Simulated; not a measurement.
Task: Coulomb parameter of the 4f shell of the gadolinium ion Gd2+ in the model configuration [Xe] 4f6 5d1 6s1, as a second difference U = [E(n + 0.25) + E(n - 0.25) - 2 E(n)] / (0.25)^2 with all orbitals relaxed. "Bare": the charge of the atom changes with n. "Screened": the 6s shell takes up the change at fixed total charge, which measures U(4f,4f) + U(6s,6s) - 2 U(4f,6s). Calculated with a radial shooting solver on a logarithmic mesh with Libxc functionals: scalar-relativistic Kohn-Sham, PBEsol, spin-unpolarised, spherical densities, point nucleus. Estimate both.

Result: U(bare) = 18.587 eV, U(screened by 6s) = 8.341 eV, against the Slater integral F0(4f,4f) = 31.106 eV with frozen orbitals.

Timing: 5 timed runs behind this took 0.19 to 0.22 s of wall time each (median 0.21 s), on one thread (processor not recorded).
